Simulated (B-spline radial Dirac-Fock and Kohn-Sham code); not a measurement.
A summary of the ionisation energies of berkelium (Z = 97) against charge, from Dirac-Fock (average of configuration) total-energy differences with a finite nucleus, the Breit interaction including its frequency dependence, and self-energy and vacuum-polarisation corrections and from the NIST table. The largest relative steps of the computed values, from charge +5 on, come at Bk⁷⁺ (90 electrons left, 89.35 to 141.6 eV); Bk⁶⁹⁺ (28 electrons left, 5362.7 to 8593.3 eV); Bk⁸⁷⁺ (10 electrons left, 13909.3 to 30078.0 eV); Bk⁹⁵⁺ (2 electrons left, 37456.6 to 146907.6 eV). The median of |NIST − computed| / NIST over the 97 ions is 1.43 %.

```csv
charge,computed (eV),NIST (eV)
0,5.13,6.19785
6,89.35,90
12,202.6,218
18,360.6,361
24,658.8,652
30,1021.4,1000
36,1393.3,1410
42,2035.7,1970
48,2507.6,2490
54,3343.8,3315
60,3829.0,3877
66,4753.7,5040
72,9152.8,9050
78,10315.3,10480
84,12374.3,13300
90,31579.6,29800
96,149396.7,149398
```
